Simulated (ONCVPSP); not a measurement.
Cutoff test, La, ONCV

```
Element                 : lanthanum (La)
Generator               : ONCVPSP 4.0.1
Type                    : optimised norm-conserving Vanderbilt (ONCV)
Functional              : PBE
Relativity              : scalar-relativistic
Frozen core             : [Kr] 4d10
Valence charge          : 11
Reference configuration : 5s2 5p6 5d1 6s1.5 6p0.5
Partial waves           : 5s+6s: rc 2.85 bohr, ncon 4, nbas 7, qcut 4.7 1/bohr, 2 projectors; 5p+6p: rc 3.20 bohr, ncon 4, nbas 7, qcut 5 1/bohr, 2 projectors; 5d: rc 3.90 bohr, ncon 4, nbas 9, qcut 4.1 1/bohr, 2 projectors, debl 0.3 Ha; f scattering state at 0.04 Ha: rc 3.35 bohr, ncon 4, nbas 8, qcut 3.4 1/bohr, 2 projectors, debl 3.6 Ha
Local potential         : polynomial inside 2.05 bohr (lpopt 5, dvloc0 4 Ha)
Core correction         : Teter function, fcfact 2.25, rcfact 1.75
```

In the f channel the program set the typed energies aside and used -0.180, 3.420 Ha.

Q: For each optimised wave give the share of its norm inside rc, the residual kinetic energy above qcut (Ha) and the cutoffs (Ha) for errors of 10, 1, 0.1 and 0.01 mHa per electron.

A:

```csv
wave,norm inside rc,residual KE,10 mHa,1 mHa,0.1 mHa,0.01 mHa
5s,0.983,1.9e-07,2.7,6.3,8.0,9.1
6s,0.126,9.9e-07,1.9,6.2,8.2,9.7
5p,0.971,1.2e-08,4.0,5.5,6.8,8.0
6p,0.065,6.0e-09,2.6,4.0,5.2,6.2
5d,0.801,7.0e-08,3.7,5.0,6.2,6.9
d projector 2,0.191,1.4e-07,3.6,5.0,6.2,7.0
f projector 1,0.986,5.9e-02,17.7,24.2,31.8,49.3
f projector 2,0.193,8.3e-02,14.6,29.5,35.7,48.9
```

The occupied waves need 6.3 Ha and 8.2 Ha for 1 and 0.1 mHa. The cutoffs count occupied waves only; projector 2 of the f channel, the hardest unoccupied one, needs 30 Ha at the loose tolerance.

Time and hardware: the ONCVPSP run behind this took 5.4 s (wall time) on one thread (processor not recorded).
